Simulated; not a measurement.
The numbers below are computed, except where a source is named.
Task: Coulomb parameter of the 4d shell of the technetium ion Tc+ in the model configuration [Kr] 4d4.5 5s1.5, as a second difference U = [E(n + 0.5) + E(n - 0.5) - 2 E(n)] / (0.5)^2 with all orbitals relaxed. "Bare": the charge of the atom changes with n. "Screened": the 5s shell takes up the change at fixed total charge, which measures U(4d,4d) + U(5s,5s) - 2 U(4d,5s). Code: a radial shooting solver on a logarithmic mesh with Libxc functionals. Model: Dirac Kohn-Sham, PBE, spin-unpolarised, spherical densities, finite nucleus; open shells are shared between the two j in proportion to 2j + 1; Fermi nuclear charge, rms radius 4.4112 fm. Estimate both.

Result: U(bare) = 10.981 eV, U(screened by 5s) = 1.602 eV.

Cost: 5 timed runs behind this took 0.09 to 0.1 s of wall time each (median 0.09 s), on one thread (processor not recorded).
